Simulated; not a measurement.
Minus the highest occupied eigenvalue (eV) across the periodic table, neutral atoms in their NIST ground configurations, period by period with the f blocks last; some elements are not shown. Calculated with a radial shooting solver on a logarithmic mesh with Libxc functionals: Dirac Kohn-Sham, PBE, spin-unpolarised, spherical densities, finite nucleus; open shells are shared between the two j in proportion to 2j + 1; Fermi nuclear charge, rms radius of each element as measured or else 0.836 A^(1/3) + 0.57 fm.

He 15.764
Li 2.874  Be 5.610  B 3.606  C 5.282  N 7.083  O 9.018  F 11.089  Ne 13.298
Mg 4.705  Al 2.707  Si 4.071  P 5.489  S 6.980  Cl 8.553  Ar 10.211
K 2.319  Ca 3.766  Sc 3.222  Ti 4.241  V 4.702  Cr 2.883  Mn 5.107  Fe 5.292  Co 5.470  Ni 5.643  Cu 4.610  Zn 5.978  Ga 2.542  Ge 3.835  As 5.106  Se 6.389  Br 7.699  Kr 9.041
Rb 2.231  Sr 3.526  Zr 3.548  Nb 2.980  Mo 3.673  Tc 5.043  Ru 4.240  Rh 4.301  Pd 3.881  Ag 4.406  Cd 5.660  In 2.427  Sn 3.557  Sb 4.640  Te 5.708  I 6.777  Xe 7.855
Cs 2.086  Ba 3.229  Lu 1.632  Hf 2.520  Ta 3.369  W 4.203  Re 5.031  Os 5.857  Ir 6.336  Pt 5.650  Au 5.775  Hg 6.823  Tl 2.112  Pb 3.120  Bi 4.069  Po 4.988  At 5.893  Rn 6.791
Fr 2.170  Ra 3.279  Lr 1.654  Rf 1.855  Db 2.543  Sg 3.205  Bh 3.853  Hs 4.490
La 3.014  Ce 2.978  Pr 1.106  Nd 1.578  Pm 1.949  Sm 2.234  Eu 2.447  Gd 2.428  Tb 2.685  Dy 2.724  Ho 2.716  Er 2.664  Tm 2.573  Yb 2.446
Ac 2.106  Th 2.884  Pa 1.960  U 2.151  Np 2.082  Pu 1.480  Am 1.964  Cm 1.814  Bk 2.859  Cf 3.268  Es 3.649  Fm 4.005  Md 4.095  No 4.137

Time and hardware: 105 timed runs behind this took 0.04 to 4.6 s of wall time each (median 0.18 s), on one thread (processor not recorded).
